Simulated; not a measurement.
Hs, 108 electrons, occupied as [Rn] 5f14 6d6 7s2. Method: Dirac Kohn-Sham, PBEsol, spin-unpolarised, spherical densities, finite nucleus; open shells fill j = l - 1/2 first; Fermi nuclear charge, rms radius 5.97 fm (estimated from 0.836 A^(1/3) + 0.57 fm); computed with a radial shooting solver on a logarithmic mesh with Libxc functionals.

Spin-orbit splittings of the eigenvalues, e(l+1/2) - e(l-1/2), with zeta = 2 splitting/(2l+1) and mean radii in bohr:

2p: occ. 6; splitting (eV) 8827; zeta (eV) 5885; <r> j=l-1/2 0.03387; <r> j=l+1/2 0.04655
3p: occ. 6; splitting (eV) 2116; zeta (eV) 1411; <r> j=l-1/2 0.1056; <r> j=l+1/2 0.1282
3d: occ. 10; splitting (eV) 378.2; zeta (eV) 151.3; <r> j=l-1/2 0.1095; <r> j=l+1/2 0.1158
4p: occ. 6; splitting (eV) 593.8; zeta (eV) 395.9; <r> j=l-1/2 0.2405; <r> j=l+1/2 0.2823
4d: occ. 10; splitting (eV) 99.58; zeta (eV) 39.83; <r> j=l-1/2 0.2742; <r> j=l+1/2 0.2856
4f: occ. 14; splitting (eV) 28.83; zeta (eV) 8.238; <r> j=l-1/2 0.2655; <r> j=l+1/2 0.2709
5p: occ. 6; splitting (eV) 164.9; zeta (eV) 109.9; <r> j=l-1/2 0.4979; <r> j=l+1/2 0.5824
5d: occ. 10; splitting (eV) 23.79; zeta (eV) 9.517; <r> j=l-1/2 0.6225; <r> j=l+1/2 0.6491
5f: occ. 14; splitting (eV) 4.489; zeta (eV) 1.283; <r> j=l-1/2 0.7941; <r> j=l+1/2 0.8150
6p: occ. 6; splitting (eV) 30.40; zeta (eV) 20.27; <r> j=l-1/2 1.114; <r> j=l+1/2 1.368
6d: occ. 6; splitting (eV) 1.880; zeta (eV) 0.7521; <r> j=l-1/2 2.001; <r> j=l+1/2 2.205

Time and hardware: the run behind this took 0.23 s of wall time on one thread (processor not recorded).
